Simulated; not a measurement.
Results of a calculation; reference values are marked as such.
All-electron atom: Ir II in [Xe] 4f14 5d7 6s1 (the NIST ground configuration). Code: a radial shooting solver on a logarithmic mesh with Libxc functionals. Model: scalar-relativistic Kohn-Sham, TASK exchange with Perdew-Wang LDA correlation, spin-polarised, spherical densities, finite nucleus; open shells are filled with parallel spins first (spin-orbit coupling, left out, can overturn this in heavy ions); meta-GGA in the generalised Kohn-Sham scheme; Fermi nuclear charge, rms radius 5.4032 fm.

Unscreened Slater integrals over Kohn-Sham orbitals (hartree). They are taken over the spin-up orbitals.

integral      value
F0(6s,6s)   0.35001
F0(6s,5d)   0.40634
G2(6s,5d)   0.10688
F0(6s,5p)   0.43283
G1(6s,5p)  0.035638
F0(6s,4f)   0.46127
G3(6s,4f)  0.014282
F0(5d,5d)   0.54913
F2(5d,5d)   0.28081
F4(5d,5d)   0.18436
F0(5d,5p)   0.63628
F2(5d,5p)   0.30721
G1(5d,5p)   0.36674
G3(5d,5p)   0.22537
F0(5d,4f)   0.71873
F2(5d,4f)   0.16154
F4(5d,4f)  0.074615
G1(5d,4f)  0.054690
G3(5d,4f)  0.050326
G5(5d,4f)  0.039930
F0(5p,5p)   0.78773
F2(5p,5p)   0.42245
F0(5p,4f)   0.97216
F2(5p,4f)   0.30213
G2(5p,4f)   0.12029
G4(5p,4f)   0.10014
F0(4f,4f)    1.7126
F2(4f,4f)   0.84272
F4(4f,4f)   0.53494
F6(4f,4f)   0.38669

Derived for the open shells (J is the average intra-shell exchange parameter used in DFT+U). 5d: Racah B = F2/49 - 5 F4/441 = 0.003641 hartree, C = 35 F4/441 = 0.01463 hartree, C/B = 4.02, F4/F2 = 0.657, J = (F2 + F4)/14 = 0.03323 hartree.

The run behind this took 0.32 s (wall time) on one thread (processor not recorded).
